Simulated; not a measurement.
Values are calculated unless marked as measured or tabulated.
All-electron atom: As V in [Ar] 3d9.5 4s1 4f0.5 (fractional occupations, a model configuration).

Level of theory: scalar-relativistic Kohn-Sham, B86b exchange with PBE correlation, spin-polarised, spherical densities, finite nucleus; open shells are filled with parallel spins first; Fermi nuclear charge, rms radius 4.0968 fm (a radial shooting solver on a logarithmic mesh with Libxc functionals).

Energy parts (hartree):
part                       energy
total                 -2255.91558
kinetic                2299.53487
electron-nucleus      -5373.90360
Hartree                 900.74105
exchange-correlation    -82.28789

Orbitals (lengths in bohr, moments of r in powers of bohr; <r^-3> diverges for s and p1/2):
1s up: occ. 1; eigenvalue (hartree) -433.0551; <r> 0.04549
1s down: occ. 1; eigenvalue (hartree) -433.0511; <r> 0.04549
2s up: occ. 1; eigenvalue (hartree) -56.93319; <r> 0.2027
2s down: occ. 1; eigenvalue (hartree) -56.91470; <r> 0.2027
2p up: occ. 3; eigenvalue (hartree) -50.20378; <r> 0.1772; <r^-3> 1107
2p down: occ. 3; eigenvalue (hartree) -50.18913; <r> 0.1771; <r^-3> 1107
3s up: occ. 1; eigenvalue (hartree) -9.21805; <r> 0.5951
3s down: occ. 1; eigenvalue (hartree) -9.18442; <r> 0.5950
3p up: occ. 3; eigenvalue (hartree) -7.13057; <r> 0.6120; <r^-3> 155.6
3p down: occ. 3; eigenvalue (hartree) -7.09603; <r> 0.6115; <r^-3> 155.6
3d up: occ. 5; eigenvalue (hartree) -3.69209; <r> 0.6537; <r^-3> 17.68
3d down: occ. 4.5; eigenvalue (hartree) -3.65327; <r> 0.6514; <r^-3> 17.74
4s up: occ. 1; eigenvalue (hartree) -2.28495; <r> 1.629
4s down: occ. 0; eigenvalue (hartree) -2.19894; <r> 1.619
4p up: occ. 0; eigenvalue (hartree) -1.80581; <r> 1.830; <r^-3> 18.96
4p down: occ. 0; eigenvalue (hartree) -1.71455; <r> 1.815; <r^-3> 19.41
4d up: occ. 0; eigenvalue (hartree) -1.13431; <r> 2.404; <r^-3> 1.717
5s up: occ. 0; eigenvalue (hartree) -1.00225; <r> 3.392
4f up: occ. 0.5; eigenvalue (hartree) -0.67296; <r> 3.467; <r^-3> 0.06228
5f up: occ. 0; eigenvalue (hartree) -0.40736; <r> 6.244; <r^-3> 0.03330

The highest occupied level is 4f up at -18.312 eV. The configuration is held as typed, so some empty levels lie below it. The density falls to 0.001 e/bohr^3 at r = 3.60 bohr. Spin moment in Bohr magnetons: 2. The electron density at the nucleus is 3.601e+04 e/bohr^3 (large components only).

Cost: the run behind this took 0.27 s on one thread (processor not recorded).
